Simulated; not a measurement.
One change: `CBSCN` becomes `CCSCN`.

PBE0-D4/def2-TZVP geometries, multiplicity 1. Each molecule was computed in one conformer, which needn't be the lowest.

```csv
property,`CBSCN`
size of the dipole moment (B3LYP/def2-TZVPP) / D,0.61
LUMO energy (PBE0/def2-TZVPP) / eV,-0.71
LUMO energy (ωB97M-V/def2-TZVPP) / eV,1.21
size of the dipole moment (ωB97M-V/def2-TZVPP) / D,0.59
HOMO energy (ωB97M-V/def2-TZVPP) / eV,-9.27
HOMO–LUMO gap (ωB97M-V/def2-TZVPP) / eV,10.49
```

Q: What does the change do to each property? (Estimate.)

A: Computed: 
```tsv
property	`CCSCN`	shift
size of the dipole moment (B3LYP/def2-TZVPP) / D	1.65	1.04
LUMO energy (PBE0/def2-TZVPP) / eV	0.96	1.67
LUMO energy (ωB97M-V/def2-TZVPP) / eV	2.39	1.18
size of the dipole moment (ωB97M-V/def2-TZVPP) / D	1.67	1.08
HOMO energy (ωB97M-V/def2-TZVPP) / eV	-8.54	0.73
HOMO–LUMO gap (ωB97M-V/def2-TZVPP) / eV	10.92	0.43
```

With PBE0 the HOMO rises by 0.74 eV and the LUMO rises by 1.67 eV, so the gap widens by about 0.93 eV. PBE moves the HOMO by 0.64 eV and ωB97M-V by 0.73 eV. Dipoles are sizes alone; their direction can turn.

B3LYP here is the variant with VWN-RPA as its local correlation; programs differ in this.

Positive LUMOs are unbound, so they and the gaps depend on the basis.

Wall-clock times of runs on species here (13 to 14 atoms): PBE0-D4/def2-TZVPP single point (2 runs), 2.5 to 3.8 s each; wB97M-V/def2-TZVPP single point (2 runs), 9.5 to 14 s each; PBE0-D4/def2-TZVP relaxation (2 runs), 39 to 41 s each. They ran on 4 threads of Arm Neoverse V1 or Arm Neoverse V2. The hosts were shared with other jobs. The program was a development build.
